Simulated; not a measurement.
Basis sets compared for MoO(NMe2)3 (C₆H₁₈MoN₃O). The state is a doublet with charge 0. Geometry r2SCAN-D4/def2-SVP. The program on 2 threads of AMD EPYC 7R13 on a shared host and a share (18 GiB) of an NVIDIA H100 80GB HBM3; times are rough, and most runs start from earlier orbitals.

```xyz
29

Mo    0.622   -0.150    0.558
O     2.023   -0.482    1.482
N    -0.083    1.661    0.813
C    -0.889    2.371   -0.157
C     0.077    2.383    2.059
H    -1.918    2.547    0.215
H    -0.959    1.801   -1.097
H    -0.453    3.365   -0.393
H     0.708    1.816    2.760
H     0.560    3.367    1.891
H    -0.899    2.575    2.551
N    -0.784   -1.501    0.750
C    -1.797   -1.788   -0.242
C    -0.961   -2.253    1.977
H    -1.806   -2.866   -0.511
H    -1.614   -1.212   -1.163
H    -2.812   -1.535    0.125
H    -0.161   -2.020    2.697
H    -1.935   -2.028    2.459
H    -0.933   -3.345    1.784
N     1.068   -0.208   -1.346
C     1.260   -1.468   -2.041
C     1.791    0.878   -1.981
H     0.895   -1.400   -3.086
H     0.709   -2.277   -1.540
H     2.329   -1.760   -2.085
H     1.631    1.821   -1.437
H     2.883    0.686   -2.018
H     1.447    1.022   -3.026
```

In the def2 sets Mo takes a core potential; there is no spin–orbit coupling. Single mean-field runs in def2-TZVP are fitted with def2-universal-jkfit. No other spin state of charge 0 was run.

Binding counts from free atoms (Mo septet, O triplet, N quartet, C triplet, H doublet) in the same basis, without a counterpoise term.

```
           level  functions  energy (Eh)  HOMO (eV)  LUMO (eV)  binding per atom (eV)  wall time
 PBE-D4/def2-SVP        261    -546.3348      -3.33      -2.24                   4.16        5 s
PBE0-D4/def2-SVP        261    -546.3209      -4.96      -1.28                   4.04       11 s
```

**Question.** Estimate the rows for PBE-D4/def2-TZVP (with forces), PBE0-D4/def2-TZVP.

**Answer.** 
```
                         level  functions  energy (Eh)  HOMO (eV)  LUMO (eV)  binding per atom (eV)  wall time
PBE-D4/def2-TZVP (with forces)        458    -546.8876      -3.44      -2.35                   4.12      5.5 s
             PBE0-D4/def2-TZVP        458    -546.8646      -5.01      -1.35                   4.00        7 s
```
